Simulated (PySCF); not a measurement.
Compound: (CF3CO)2O, C₄F₆O₃.
Bonds: O1–C2 (double), C2–O3, O3–C4, C4–O5 (double), C4–C6, C6–F7, C6–F8, C6–F9, C2–C10, C10–F11, C10–F12, C10–F13.

Method: PBE0-D3(BJ)/def2-SVP geometry optimisation, gas phase (PySCF 2.14.0).

Question: What internal coordinates does the optimisation give?

Answer: 
```csv
bond,length (Å)
"O1=C2, C4=O5",1.181
"C2–O3, O3–C4",1.366
C6–F7 and 3 like bonds,1.328
"C6–F8, C10–F13",1.317
"C2–C10, C4–C6",1.540
```

Bonds in one row agree within 0.01 Å and their mean is given. A selection of angles:
```csv
angle,degrees
O1–C2–O3,126.5
O1–C2–C10,125.2
O3–C2–C10,108.2
C2–O3–C4,122.0
C4–C6–F7,109.9
F7–C6–F8,109.3
```

Torsions: O1–C2–O3–C4 21° (synperiplanar); C2–O3–C4–O5 21° (synperiplanar); O3–C4–C6–F7 -61° (synclinal); O1–C2–C10–F11 119° (anticlinal). The mirror-image conformer, all signs reversed, is as good.

The 4 C–O bonds span 1.181 Å (O1=C2, drawn double) to 1.367 Å (C2–O3, drawn single), a spread of 0.186 Å. Of the pairs four or more bonds apart, O1···O5 is among the closest relative to their van der Waals radii: 2.84 Å, 94 % of the sum of Bondi's values.

Point group: C2 (tolerance 0.08 Å). Not checked by PBE0-D3(BJ)/def2-SVP frequencies. One conformer, not necessarily the lowest.

On one thread of an Intel Xeon Platinum 8375C at 2.90 GHz, no GPU, on a shared host, this took 5.1 min and 0.85 GiB of memory at its peak. These figures are those of the optimisation.
